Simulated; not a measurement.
Calculated with an electronic-structure code (gas phase, PBE0-D4/def2-TZVP geometries, no zero-point term in ΔE). CBS: MP2 limit from def2 TZ/QZ plus the TZ coupled-cluster correction, frozen cores. This one scheme is used for every species. Functionals use def2-TZVPP. Each species was taken in one conformer, which may not be the lowest.

Reaction (ligand exchange at the Al–Cl bond): `[OH][Al]([SiH3])[Cl]` + CH₃SH → `C[S][Al]([OH])[SiH3]` + HCl

`[OH][Al]([SiH3])[Cl]`:

Cartesian coordinates in Å:
```
O 1.128 1.882 -0.190
Al 0.194 0.723 0.605
Si -0.494 -1.270 -0.609
Cl -0.341 1.055 2.612
H 1.434 2.694 0.211
H 0.695 -1.992 -1.139
H -1.256 -2.196 0.272
H -1.359 -0.896 -1.762
```

CH₃SH:

Cartesian coordinates in Å:
```
C -0.442 -0.096 -0.192
S 0.730 0.229 1.144
H -0.507 0.745 -0.880
H -1.414 -0.231 0.284
H -0.190 -1.008 -0.732
H 1.823 0.361 0.377
```

`C[S][Al]([OH])[SiH3]`:

Z-matrix (Å, degrees):
```
C
S 1 1.822
H 1 1.090 2 112.2
H 1 1.089 2 108.4 3 -119.9
H 1 1.089 2 109.2 3 121.0
Al 2 2.178 1 101.8 3 -8.1
Si 6 2.444 2 122.4 1 0.9
O 6 1.694 2 119.1 1 -179.0
H 7 1.491 6 111.2 2 51.6
H 7 1.491 6 110.8 2 -67.0
H 7 1.488 6 111.7 2 172.4
H 8 0.956 6 124.8 2 0.6
```

HCl:

```xyz
2

Cl    0.295    0.555   -0.116
H    -0.295   -0.555    0.116
```

| species | PBE energy (Eh) |
| --- | --- |
| `[OH][Al]([SiH3])[Cl]` | -1069.38317 |
| CH₃SH | -438.49541 |
| `C[S][Al]([OH])[SiH3]` | -1047.22909 |
| HCl | -460.62738 |

Question: Work out ΔE.

Answer: ΔE = (-1047.22909) + (-460.62738) − (-1069.38317) − (-438.49541) = 0.02211 Eh = +0.60 eV. CCSD(T)/CBS gives +0.61 eV.

Largest T1 diagnostic among the species: 0.013.

In def2-TZVPP, CCSD(T) changes the Hartree–Fock value by −0.22 eV (the triples alone add −0.04 eV) and MP2 changes it by −0.21 eV. The D4 term adds −0.08 eV with B3LYP and −0.05 eV with PBE0; it sums over pairs of atoms, weighted by their polarisabilities, and B3LYP, whose exchange is more repulsive, gets the larger term. From PBE to PBE0 (25 % exact exchange), in def2-TZVPP and without D4, ΔE moves by +0.03 eV.

B3LYP here is the variant with VWN-RPA as its local correlation; programs differ in this.

Wall-clock times of runs on species here (2 to 12 atoms): PBE0-D4/def2-TZVPP single point (4 runs), 0.2 to 3.9 s each; PBE0-D4/def2-TZVP vibrational analysis (3 runs), 1.5 s to 1.8 min each; PBE0-D4/def2-TZVP relaxation (4 runs), 0.65 to 25 s each; CCSD(T)/def2-TZVPP single point (4 runs), 0.25 s to 3.1 min each. They ran on 2 to 4 threads of Arm Neoverse V2 or Intel Xeon 6975P-C (where recorded). Some hosts were shared, so the times are rough. The program was a development build.
